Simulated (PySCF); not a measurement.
The dipole of `C[C@@H]1CCNC1=O` from its density and from atomic charges.

Coordinates (GFN2-xTB, Å) and charges (e) from the PBE0/pcSseg-1 density (PySCF):

| atom | x | y | z | Mulliken | IAO | Hirshfeld | ESP-fitted |
| --- | --- | --- | --- | --- | --- | --- | --- |
| C1 | 1.803 | 0.258 | -0.852 | -0.1893 | -0.4158 | -0.1175 | -0.5246 |
| C2 | 0.729 | -0.094 | 0.165 | -0.4489 | -0.1588 | -0.0296 | +0.2880 |
| C3 | -0.379 | -1.012 | -0.362 | -0.1738 | -0.2661 | -0.0692 | -0.2288 |
| C4 | -1.629 | -0.568 | 0.406 | +0.0334 | -0.1530 | -0.0169 | +0.0206 |
| N5 | -1.335 | 0.807 | 0.726 | -0.5137 | -0.3510 | -0.1079 | -0.4740 |
| C6 | -0.029 | 1.143 | 0.649 | +0.5273 | +0.4283 | +0.1663 | +0.4548 |
| O7 | 0.437 | 2.222 | 0.925 | -0.4254 | -0.5031 | -0.3065 | -0.5438 |
| H8 | 1.353 | 0.671 | -1.753 | +0.1067 | +0.1386 | +0.0401 | +0.1444 |
| H9 | 2.468 | 1.008 | -0.430 | +0.1351 | +0.1593 | +0.0438 | +0.1392 |
| H10 | 2.383 | -0.622 | -1.122 | +0.1148 | +0.1398 | +0.0412 | +0.1193 |
| H11 | 1.201 | -0.535 | 1.050 | +0.1484 | +0.1490 | +0.0459 | +0.0088 |
| H12 | -0.159 | -2.067 | -0.215 | +0.1288 | +0.1438 | +0.0453 | +0.0701 |
| H13 | -0.518 | -0.833 | -1.429 | +0.1231 | +0.1377 | +0.0413 | +0.0822 |
| H14 | -2.539 | -0.642 | -0.194 | +0.1261 | +0.1436 | +0.0461 | +0.0740 |
| H15 | -1.767 | -1.161 | 1.321 | +0.1208 | +0.1284 | +0.0368 | +0.0461 |
| H16 | -2.027 | 1.432 | 1.104 | +0.1867 | +0.2792 | +0.1409 | +0.3236 |

Question: What dipole does each set of charges give (1 e·Å = 4.803 D), and what does the density give?

Answer: The full density gives (-2.13, -3.36, -0.61) D, 4.03 D in size; dipole vectors point from the negative to the positive end.

```csv
scheme,μx,μy,μz,size (D),share of the full size (%),angle to the full dipole (°)
Mulliken,-1.15,-4.19,-1.64,4.64,115,20
IAO,-2.11,-3.91,-0.81,4.52,112,4
Hirshfeld,-1.71,-2.42,-0.49,3.00,75,3
ESP-fitted,-2.15,-3.39,-0.63,4.07,101,0
```

Question: Which set comes closest?

Answer: Length of the difference vector: ESP-fitted 0.05 D, IAO 0.59 D, Hirshfeld 1.04 D, Mulliken 1.65 D. Closest: ESP-fitted. 

Question: What is left for the Hirshfeld atoms' own dipoles?

Answer: The Hirshfeld atoms' densities add up to the full density, so μ = Σ q r + Σ (atomic dipoles). The atomic dipoles sum to (-2.13, -3.36, -0.61) − (-1.71, -2.42, -0.49) = (-0.42, -0.94, -0.12) D, 1.04 D in size.

Question: With the origin at the mean of the coordinates, (0.000, 0.001, -0.001) Å, which are the largest single terms, by size, of the Mulliken dipole along the direction of the full one?

Answer: O7 +4.55, C6 -2.63, H9 -1.35, H14 +1.16, H12 +1.14 D; all 16 atoms together +4.36 D. The single terms depend on the origin, their sum doesn't.

Question: Give the size of the full dipole in other units.

Answer: 4.03 D = 1.584 au = 0.838 e·Å = 13.43 × 10⁻³⁰ C·m.

The structure is a single GFN2-xTB conformer in the gas phase; no vibrational or solvent corrections.

Run time: the PBE0/pcSseg-1 NMR shielding run behind this (16 atoms in its input) needed 20 s of wall time on one thread of Arm Neoverse V1, with a peak memory of 0.74 GiB. The host was shared, so the time is rough.
